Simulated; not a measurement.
Reactions of CH$_{7}$BFNSn (`FBN[CH2][SnH3]`).

Computed with an electronic-structure code on PBE0-D4/def2-TZVP structures; ΔE is electronic, products minus reactants. CCSD(T)/CBS adds triple-zeta CCSD(T) − MP2 to the extrapolated MP2 energy (def2 sets, frozen cores). This one scheme is used for every species. Functionals use def2-TZVPP. Elements past krypton have def2 core potentials. For Se, Sn outer-core shells are correlated without core-valence functions, which leaves a few kJ/mol of doubt a bond. Scalar relativity is left out up to krypton. Each species was taken in one conformer, which may not be the lowest.

```tsv
reaction	HF/CBS(def2) (kcal/mol)	ωB97M-V (kcal/mol)
`FBN[CH2][SnH3]` + `CC1(F)C=N1` → `FBC1(F)C=N1` + `CN[CH2][SnH3]`	42.5	42.4
`FBN[CH2][SnH3]` + ethanol → `CCOBF` + `N[CH2][SnH3]`	-5.4	-3.0
`FBN[CH2][SnH3]` + `[CH3][AlH2]` → `F[BH][AlH2]` + `CN[CH2][SnH3]`	59.4	62.2
`FBN[CH2][SnH3]` + ethanol → `C[CH2][SnH3]` + `OCNBF`	-5.5	-4.6
`FBN[CH2][SnH3]` + H₂Se → `[SeH][SnH3]` + `CNBF`	-30.3	-25.4
`FBN[CH2][SnH3]` + `NO` → `[NH2][SnH3]` + `OCNBF`	-49.7	-43.3
`FBN[CH2][SnH3]` + `BN` → `NBBF` + `N[CH2][SnH3]`	42.8	42.9
`FBN[CH2][SnH3]` + `C[Si](Cl)(Cl)Cl` → `FB[Si](Cl)(Cl)Cl` + `CN[CH2][SnH3]`	60.0	61.9
`FBN[CH2][SnH3]` + `C=N` → `C=NBF` + `N[CH2][SnH3]`	13.0	12.8
`FBN[CH2][SnH3]` + `COC(=N)O` → `CO[C](=N)[SnH3]` + `OCNBF`	12.5	12.3
```

Question: Give the CCSD(T)/CBS values in the same order. (Estimate.)

Answer: Computed: 42.3, -2.8, 60.9, -4.4, -25.5, -44.0, 41.9, 60.8, 13.8, 11.5 kcal/mol.

Largest T1 diagnostic: 0.015, for `NBBF`.

Wall times of runs on species here (3 to 13 atoms): PBE0-D4/def2-TZVPP single point (24 runs), 0.51 to 7 s each; wB97M-V/def2-TZVPP single point (24 runs), 1.8 to 25 s each; PBE0-D4/def2-TZVP relaxation (24 runs), 3.3 s to 3.1 min each; PBE0-D4/def2-TZVP vibrational analysis (21 runs), 4.5 s to 3.5 min each. They ran on 2 to 4 threads of various AMD EPYC, Arm Neoverse and Intel Xeon processors (where recorded). Some hosts were shared, and the program was a development build.
